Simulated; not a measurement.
Series: Si29H36, surface. Isolated molecules, 0 K electronic values unless said otherwise. Each species was relaxed from one start; no search for lower structures was made at this level. All members: neutral, multiplicity 1. Level: B3LYP-D3(BJ)/def2-SVP // PBE-D3(BJ)/def2-SVP, beside PBE-D3(BJ)/def2-SVP at the same geometries. B3LYP has the VWN-RPA correlation part, as in Gaussian.  Orbital energies are measured against the vacuum level.

```tsv
species	LUMO, PBE (eV)	LUMO, B3LYP-D3(BJ) (eV)
Si29H34O (one Si=O double bond)	-2.96	-2.34
Si29H35-F	-2.58	-1.94
Si29H35-Cl	-2.54	withheld
Si29H35-OH	-2.47	-1.83
Si29H35-SH	-2.46	-1.82
Si29H35-vinyl	-2.39	-1.75
Si29H35-NH2	-2.38	-1.74
```

Q: Fit y = a + b·x, y being the LUMO at the first level, to the 6 complete rows by least squares, with x = the PBE value in eV. Give a, b and the rms residual, and predict the withheld value.

A: Means of the 6 rows: x̄ = -2.54, ȳ = -1.9033 eV. Σ(x − x̄)² = 0.2374 and Σ(x − x̄)(y − ȳ) = 0.2458, so b = 1.035 and a = ȳ − b·x̄ = 0.726 eV. The rms residual is 0.002 eV. At x = -2.54 the line gives -1.90 eV. The run for Si29H35-Cl gave -1.89 eV, so the line is off by 0.01 eV, one step in the table's last digit. The rms residual lies below that rounding, so comparing the two says little.

Codes: unnamed code.
